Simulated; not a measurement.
Numerical settings for neutral flerovium, [Rn] 5f14 6d10 7s2 7p2. All-electron calculation, non-relativistic Kohn-Sham, SCAN, spin-unpolarised, spherical densities, point nucleus; meta-GGA in the generalised Kohn-Sham scheme; relativity is left out, which matters for an element this heavy. Program: a radial shooting solver on a logarithmic mesh with Libxc functionals. The defaults (mesh step 0.008 in ln r, mesh end at 40 bohr or more with all orbitals vanishing there, Anderson mixing 0.5 over 9 steps, residual threshold near 1e-9 with the energy settled to 1e-9 hartree or 1e-11 of itself, here a cap of 96 iterations) give E = -42698.788 hartree and 7p at -3.618 eV in 15 iterations. Run on one thread of a shared host, so times are rough (Intel(R) Xeon(R) 6975P-C): 0.13 s of CPU time, 0.13 s wall, 15 iterations on 2728 mesh points. Changes against that run (0 stands for a change within the tolerance of the run):

| setting | iterations | converged | E (mhartree) | e(7p) (meV) | CPU (s) |
|---|---|---|---|---|---|
| mesh step in ln r 0.005 | 15 | yes | -0.154 | 0 | 0.21 |
| mesh step in ln r 0.12 | 4 | no | diverged | - | 0.01 |
| mesh step in ln r 0.03 | 17 | yes | -9.8 | +0.0539 | 0.05 |
| mesh end (bohr) 8 | 15 | yes | +9.72 | +389 | 0.13 |
| mesh end (bohr) 2 | 11 | level above zero | +3.3e+04 | +1.92e+05 | 0.09 |
| residual threshold 0.001 | 9 | yes | 0 | +0.911 | 0.1 |
| residual threshold 1e-05 | 11 | yes | 0 | -0.018 | 0.11 |
| mixing 2.5 | 19 | yes | 0 | -0.00585 | 0.18 |
| linear mixing, mixing 0.8 | 50 | yes | 0 | +0.00432 | 0.43 |
| linear mixing, mixing 0.05 | 96 | no | -0.0818 | -10.8 | 0.76 |
| mixing history 20 | 14 | yes | 0 | -0.00951 | 0.13 |
| iteration cap 8 | 8 | no | 0 | +0.911 | 0.08 |

Settled on a wrong energy, with an occupied level pushed above zero by the early mesh end: mesh end (bohr) 2 (+33 hartree). Apart from these: settings that end as converged yet miss the energy by more than 1 mhartree: mesh step in ln r 0.03 (-0.0098 hartree); mesh end (bohr) 8 (+0.00972 hartree). A mesh that ends early acts as a hard wall.
